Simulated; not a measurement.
The gradient vanishes at this geometry of [TaBr4]+ (point group Td).

```xyz
5

Ta    -0.0001    -0.0002    -0.0002
Br     1.9556    -0.6215    -1.1633
Br     0.5064     0.3004     2.2837
Br    -0.8374     2.0166    -0.8919
Br    -1.6246    -1.6952    -0.2283
```
Charge +1, spin multiplicity 1.

Minimum or saddle, according to PBE0/def2-TZVP with def2 ECPs, restricted as run?

Minimum. Modes (cm⁻¹): 78, 78, 83, 83, 83, 274, 324, 324, 324. Spin–orbit coupling is left out, which matters for heavy atoms.
